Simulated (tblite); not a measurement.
C6H10OS.
SMILES with atom numbers: `[O:1]=[S@@:2]1[CH2:3][CH2:4][C@H:5]1[CH:6]1[CH2:7][CH2:8]1` (hydrogens: H9, H10 on C3; H11, H12 on C4; H13 on C5; H14 on C6; H15, H16 on C7; H17, H18 on C8)

Computed with GFN2-xTB (tblite), gas phase: nudged elastic band of 9 images (0 to 8), spring 0.2 eV/Å², climbing image at the end, force threshold 0.05 eV/Å. No saddle search or frequency run followed, so the top image need not be a first-order saddle, and its height can exceed the method's true barrier by a kcal/mol or more.

The band describes a rotation about C5–C6 (sp3 carbon bound to sulfur, three-membered-ring carbon), followed by the dihedral C4–C5–C6–C8, from the optimised start (71°) to a second optimised geometry at -169°.

Problem. Give the energy profile along the converged band.

Solution. 
```
image  dihedral (°)  E (kcal/mol)  C5–C6 (Å)  C4···C8 (Å)  largest true force (eV/Å)
    0            71          0.00      1.498         3.33                       0.01
    1            87          0.50      1.498         3.48                       0.04
    2           102          1.21      1.500         3.62                       0.05
    3           116          1.62      1.502         3.73                       0.04
    4           131          1.66      1.501         3.83                       0.04
    5           146          1.50      1.499         3.90                       0.04
    6           161          1.21      1.496         3.95                       0.04
    7           176          0.92      1.493         3.97                       0.04
    8          -169          0.82      1.493         3.96                       0.01
```

Barriers of this band. The top is image 4 at 131°: 1.66 kcal/mol forward and 0.84 kcal/mol back; the end lies 0.82 kcal/mol above the start. The central bond is 0.003 Å longer at the top than at the start.

Problem. What rate follows at 200 K for crossing this barrier forward?

Solution. Taking the electronic barrier for the free energy of activation (no zero-point or entropy terms, transmission 1), rate = (kT/h)·exp(−ΔE/kT) ≈ 6 × 10^10 s⁻¹, whose inverse is 2 × 10^-11 s. An error of 1 kcal/mol in the barrier changes this by a factor of 12, and the method and the loose band can each miss by that much or more.

Problem. How would the two end points share their population at 200 K, from these energies alone?

Solution. exp(−ΔE/kT) with ΔE = 0.036 eV gives 0.12 for the higher one (end) against 1 for the lower, without vibrational, rotational or degeneracy terms. GFN2-xTB can put conformers this close in the wrong order.

What follows is the cost of the whole band run. Time: 2.6 s of wall time; peak memory 0.19 GiB. Hardware: an AMD EPYC 7R13 with one thread (shared host).
